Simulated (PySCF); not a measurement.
Exercise with solution: oscillator strength and radiative lifetime

Al(H)(Me)2(PH3) (C₂H₁₀AlP), SMILES P.[CH3][AlH][CH3] (of its parts, which are bonded in the computed structure), neutral, multiplicity 1.

The structure is a stationary point at B3LYP-D3(BJ)/def2-SVP.

PySCF with TDDFT-ωB97X/def2-SVPD puts the first singlet state with f over 0.02 at 6.89 eV (vertical), with the transition dipole (0.584, 0.148, 0.000) in atomic units.

Q: Find the oscillator strength, the wavelength and the radiative lifetime that this transition would have in vacuum if emission retraced absorption.

A: 
|μ|² = 0.3630 au, so |μ| = 1.53 D. ΔE = 6.89/27.211 = 0.2532 hartree. f = (2/3) ΔE |μ|² = 0.061 (the program prints 0.061).
λ = 1239.84/6.89 = 180 nm; ν = 55572 cm⁻¹.
Einstein's coefficient A = 0.6670 ν² f s⁻¹ (ν in cm⁻¹) = 1.3e8 s⁻¹, so τ = 1/A = 7.9 ns. This state is S1. The figure is the radiative limit of this one transition; relaxation, internal conversion, crossing to triplets and a medium change what is measured.
